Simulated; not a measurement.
Coulomb parameter of the 5f shell of the nobelium ion No2+ in the model configuration [Rn] 5f12.5 7s1.5, as a second difference U = [E(n + 0.5) + E(n - 0.5) - 2 E(n)] / (0.5)^2 with all orbitals relaxed. "Bare": the charge of the atom changes with n. "Screened": the 7s shell takes up the change at fixed total charge, which measures U(5f,5f) + U(7s,7s) - 2 U(5f,7s). Calculated with a radial shooting solver on a logarithmic mesh with Libxc functionals: Dirac Kohn-Sham, PBE, spin-unpolarised, spherical densities, point nucleus; open shells are shared between the two j in proportion to 2j + 1.

| case | configuration | E - E(n) (eV) |
|---|---|---|
| start | [Rn] 5f12.5 7s1.5 | 0.000 |
| bare +0.5 | [Rn] 5f13 7s1.5 | -13.321 |
| bare -0.5 | [Rn] 5f12 7s1.5 | 17.278 |
| screened +0.5 | [Rn] 5f13 7s1 | -5.166 |
| screened -0.5 | [Rn] 5f12 7s2 | 6.450 |

U(bare) = 15.827 eV, U(screened by 7s) = 5.137 eV.

Run times: 5 timed runs behind this took 0.18 to 0.22 s of wall time each (median 0.19 s), on one thread (processor not recorded).
